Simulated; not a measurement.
Species: the curium ion Cm4+. Configuration: [Rn] 5f6. Calculated with a radial shooting solver on a logarithmic mesh with Libxc functionals: scalar-relativistic Kohn-Sham, BLYP, spin-polarised, spherical densities, finite nucleus; open shells are filled with parallel spins first (spin-orbit coupling, left out, can overturn this in heavy ions); Fermi nuclear charge, rms radius 5.8153 fm.

X-ray form factor f0, the Fourier transform of the density (f0(0) = 92):

sin(theta)/lambda (1/angstrom)  f0 (electrons)
0.05                                    91.160
0.1                                     88.780
0.15                                    85.228
0.2                                     80.979
0.25                                    76.483
0.3                                     72.079
0.4                                     64.212
0.5                                     57.766
0.6                                     52.419
0.8                                     43.869
1                                       37.343
1.25                                    31.081
1.5                                     26.082
2                                       18.858

The run behind this took 0.44 s of wall time on one thread (processor not recorded).
